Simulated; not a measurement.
Input (B3LYP-D3(BJ)/def2-TZVP):

Input:
```yaml
crystal:
  periodic: [false, false, false]
  atoms:
    - {symbol: P, position_ang: [1.11712860, -0.68390543, 0.41661764]}
    - {symbol: P, position_ang: [-0.63214658, 0.02009929, -0.56478888]}
    - {symbol: H, position_ang: [1.91786840, 0.29349560, -0.18634685]}
    - {symbol: H, position_ang: [-0.87023195, 1.14569917, 0.22612263]}
    - {symbol: H, position_ang: [-1.52304671, -0.76975494, 0.15721774]}
basis:
  gaussian:
    orbitals: def2-TZVP
hamiltonian:
  xc: b3lyp
  dispersion: d3bj
magnetization: {spin_polarized: true, initial_magnetization: 1}
relax: {f_tol: 0.002, max_steps: 150}
```

End of the output:

```
relax step   8: F+E_penalty+E_count = -18627.24253725 eV  Δ(F+E_penalty+E_count) = -4.242e-6 eV  max|allowed force component| = 1.172e-3 eV/Å  Δτ_max = 0.0007 Å  (24 SCF iters, accepted)
integrals: 0.02 GiB planned
696 factors; their error is unknown
mean field: 0.31 GiB planned
mean field evaluation 64: about -18626.3810 eV, gradient 9.5e0 eV
mean field -18627.05153892 eV, -684.5315181864 hartree, gradient 3.5e-5 eV, S^2 0.755500; 1 other end points of the search recorded, 0 dependent functions left out
the calculation of the forces begins
reference -18627.05176200 eV, -684.5315263842 hartree; 17, 16 occupied and 75, 76 virtual orbitals, 696 factors
Total energy: -18627.24276032 eV, -684.5385454432 hartree
Atom 0 at     1.175355    -0.771663     0.328961 Å, force    -0.000511     0.000223    -0.000525 eV/Å
Atom 1 at    -0.671656    -0.013543    -0.569754 Å, force     0.000261    -0.000624     0.001172 eV/Å
Atom 2 at     1.909017     0.373983    -0.090692 Å, force     0.000064    -0.000030     0.000084 eV/Å
Atom 3 at    -0.830220     1.189609     0.164998 Å, force     0.000063     0.000604    -0.000252 eV/Å
Atom 4 at    -1.572924    -0.772752     0.215309 Å, force     0.000123    -0.000173    -0.000478 eV/Å
Dipole moment:    -0.085195     0.138724     0.060164 e Å
```
